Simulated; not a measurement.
Task: Neutral rutherfordium: order these configurations by energy. Calculated with a radial shooting solver on a logarithmic mesh with Libxc functionals: scalar-relativistic Kohn-Sham, PBE, spin-polarised, spherical densities, finite nucleus; Fermi nuclear charge, rms radius of each element as measured or else 0.836 A^(1/3) + 0.57 fm. Open shells are filled with parallel spins first. [Rn] 5f14 6d1 7s2 7p1; [Rn] 5f14 6d2 7s1 7p1; [Rn] 5f14 6d2 7s2; [Rn] 5f14 6d3 7s1.

Result: From the lowest, in eV above it: [Rn] 5f14 6d2 7s2 0.000; [Rn] 5f14 6d1 7s2 7p1 1.574; [Rn] 5f14 6d3 7s1 2.286; [Rn] 5f14 6d2 7s1 7p1 3.624.

Run times: 4 timed runs behind this needed 0.59 to 5 s of wall time each, on one thread (processor not recorded).
